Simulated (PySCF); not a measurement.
## `[F][Bi]([F])[F]`, BiF$_{3}$: shieldings with and without spin–orbit coupling

Geometry (Å), atoms numbered from 1 in this order:
```xyz
4

Bi    0.0275   -0.0238    0.7693
F     1.7483   -0.0084   -0.2827
F    -0.8564    1.4705   -0.2571
F    -0.8360   -1.5287   -0.2599
```

[PySCF 2.14 with density-fitted X2C routines: GIAO shieldings; PBE0/pcJ-1 (dyall-v2z on Bi), isolated molecule, finite nuclei, structure from PBE0-D3(BJ)/def2-SVP]

Equivalent atoms are averaged.

Isotropic shieldings, non-relativistic:
```csv
atoms,σ (ppm)
Bi1,5619
F2/F3/F4,248.3
```

(1) Give the shieldings of the two-component calculation and the changes.

(2) How much does spin–orbit coupling lower the total energy, and what happens to the HOMO–LUMO gap?

Results:

(1) 
```
   atoms  place against the nearest atom past Zn  scalar change  spin change  σ, full (ppm)
     Bi1                                  itself           -527        +1357           6450
F2/F3/F4                                  bonded          -53.8        +28.1          222.6
```

Scalar change: spin-free X2C less non-relativistic. Spin change: spin–orbit X2C less spin-free X2C; at a heavy nucleus it also holds the spin-dependent field terms, which shield all compounds of the element alike (a few ppm at F already).

(2) With screened-nuclear spin–orbit coupling the energy falls by 735.7 eV, nearly all of it in the cores of the heavy atoms; the gap goes from 8.23 to 7.42 eV.

Timing: 3 timed runs behind this (PBE0/pcJ-1 Bi:dyall-v2z NMR shielding; inputs of 4 atoms) took 93 s to 6.3 min of wall time each, on one thread of Arm Neoverse N1. The hosts were shared, so the times are rough.
